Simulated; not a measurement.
`[NH2][AlH][AlH2]` + `CCNC` → `CC[N](C)[AlH2]` + `[NH2][AlH2]` at 700 K and 1 bar (cleavage of the Al–Al bond).

Program: an electronic-structure code. Geometries: PBE0-D4/def2-TZVP. ΔE: electronic, gas phase. CCSD(T)/CBS is the MP2 limit (def2-TZVPP, def2-QZVPP) plus CCSD(T) − MP2 in def2-TZVPP, frozen cores. This one scheme is used for every species. One conformer a species, not always the lowest.

| species | CCSD(T)/CBS energy (Eh) | H − E (kJ/mol) | S (J/(mol·K)) |
| --- | --- | --- | --- |
| `[NH2][AlH][AlH2]` | -541.74510 | 188.7 | 436.2 |
| `CCNC` | -174.26710 | 388.2 | 410.7 |
| `CC[N](C)[AlH2]` | -416.90182 | 419.1 | 489.8 |
| `[NH2][AlH2]` | -299.14566 | 147.5 | 319.0 |

H − E and S are ideal-gas, rigid-rotor, harmonic terms from PBE0-D4/def2-TZVP, for one conformer and one mirror image of each species. 1 Eh = 2625.50 kJ/mol, R = 8.31446 J/(mol·K).

**Question.** By hand: ΔE, ΔH, ΔS and ΔG.

**Answer.** ΔE = (-416.90182) + (-299.14566) − (-541.74510) − (-174.26710) = -0.03528 Eh = -92.6 kJ/mol. Δ(H − E) = 419.1 + 147.5 − 188.7 − 388.2 = -10.3, so ΔH = -102.9 kJ/mol. ΔS = 489.8 + 319.0 − 436.2 − 410.7 = -38.1 J/(mol·K). ΔG = -102.9 − 700 × (-38.1)/1000 = -76.2 kJ/mol.

**Question.** By hand: the equilibrium constant, and the temperature at which ΔG would vanish if ΔH and ΔS stayed fixed.

**Answer.** log₁₀ K = −ΔG/(RT ln 10) = 5.7. ΔG = 0 at ΔH/ΔS = 2701 K, far beyond where these terms or the molecules hold.

ΔH outweighs TΔS. A doubt of 5 kJ/mol in ΔE shifts log₁₀ K by 0.4 here. Other conformers and mirror images would add mixing entropy, several J/(mol·K) or more a flexible species. Modes under 60 cm⁻¹, often nearly free rotors, make the harmonic entropy too high. These are equilibria of isolated gas molecules and say nothing of rates. Largest T1 diagnostic: 0.012 (customary marks: 0.02 for closed shells, 0.045 for open ones).

Wall times of runs on species here (6 to 15 atoms): PBE0-D4/def2-TZVPP single point (4 runs), 1.5 to 2.8 s each; MP2/def2-QZVPP single point (3 runs), 13 to 29 s each; CCSD(T)/def2-TZVPP single point (4 runs), 8 s to 8.3 min each; PBE0-D4/def2-TZVP vibrational analysis (4 runs), 46 s to 3 min each. They ran on 2 to 4 threads of Arm Neoverse V1 (where recorded). Some hosts were shared with other jobs. The program was a development build.
